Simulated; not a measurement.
Reaction (substitution at a C–Al bond): `C#[C][Al]([Cl])[Cl]` + `N=CO` → `C#COC=N` + `[Cl][AlH][Cl]`

Calculated with an electronic-structure code (gas phase, PBE0-D4/def2-TZVP geometries, no zero-point term in ΔE). CCSD(T)/CBS is the MP2 limit (def2-TZVPP, def2-QZVPP) plus CCSD(T) − MP2 in def2-TZVPP, frozen cores. This one scheme is used for every species. DFT in def2-TZVPP. One conformer a species, not always the lowest.

`C#[C][Al]([Cl])[Cl]`:

Cartesian coordinates in Å:
```
C 1.483 -0.688 -1.006
C 0.547 -0.257 -0.374
Al -0.904 0.418 0.612
Cl -0.632 1.982 1.949
Cl -2.802 -0.387 0.383
H 2.308 -1.068 -1.565
```

`N=CO`:

Cartesian coordinates in Å:
```
N -0.306 -0.979 -0.156
C 0.050 0.227 -0.205
O 0.354 0.924 0.894
H -0.496 -1.345 -1.083
H 0.161 0.850 -1.095
H 0.238 0.322 1.644
```

`C#COC=N`:

Cartesian coordinates in Å:
```
C 1.055 0.101 -1.658
C 0.054 -0.099 -1.032
O -1.034 -0.316 -0.359
C -0.959 -0.144 1.026
N 0.031 0.194 1.697
H 1.929 0.271 -2.240
H -1.937 -0.361 1.442
H 0.861 0.354 1.123
```

`[Cl][AlH][Cl]`:

Z-matrix (Å, degrees):
```
Al
Cl 1 2.082
Cl 1 2.082 2 118.2
H 1 1.563 2 120.9 3 180.0
```

Q: Is it downhill or uphill in electronic energy at CCSD(T)/CBS, and by how much? (An estimate is asked.)

A: The calculation gave: Uphill: ΔE = +176.8 kJ/mol.

Q: What do these levels give: BLYP-D4, r2SCANh-D4, r2SCAN0-D4, BHLYP-D4, ωB97X-V, PBE-QIDH, r2SCAN, r2SCAN0, RPA@PBE/def2-TZVPP, MP2/def2-TZVPP, SCS-MP2/def2-TZVPP, CCSD(T)/def2-TZVPP? (Best estimate.)

A: the program gave: BLYP-D4 157.4, r2SCANh-D4 168.1, r2SCAN0-D4 169.4, BHLYP-D4 170.5, ωB97X-V 163.6, PBE-QIDH 170.8, r2SCAN 166.8, r2SCAN0 169.3, RPA@PBE/def2-TZVPP 171.2, MP2/def2-TZVPP 179.5, SCS-MP2/def2-TZVPP 177.3, CCSD(T)/def2-TZVPP 174.3 kJ/mol.

Largest T1 diagnostic among the species: 0.015.

From PBE to PBE0 (25 % exact exchange), in def2-TZVPP and without D4, ΔE moves by +7.0 kJ/mol. Leaving LDA and LC-ωPBE aside and taking each functional with its dispersion term where it has one, the values, not all of them listed here, spread over 16.8 kJ/mol, from PBE-D4 to PBE-QIDH. LDA lies −14.5 kJ/mol from PBE without D4. At CCSD(T), def2-SVP lies −16.4 kJ/mol from the extrapolated value and def2-TZVPP −2.5 kJ/mol.

Wall-clock times of runs on species here (4 to 8 atoms): CCSD(T)/def2-SVP single point (4 runs), 0.3 to 3.7 s each; LC-wPBE/def2-TZVPP single point (4 runs), 0.9 to 2.6 s each; BHLYP-D4/def2-TZVPP single point (4 runs), 0.9 to 2.9 s each; wB97X-V/def2-TZVPP single point (4 runs), 2.5 to 8 s each; MP2/def2-QZVPP single point (2 runs), 7 to 20 s each; CCSD(T)/def2-QZVPP single point (2 runs), 18 s to 9.2 min each. They ran on 2 to 4 threads of Arm Neoverse V1 or Arm Neoverse V2. The hosts were shared with other jobs. The program was a development build.
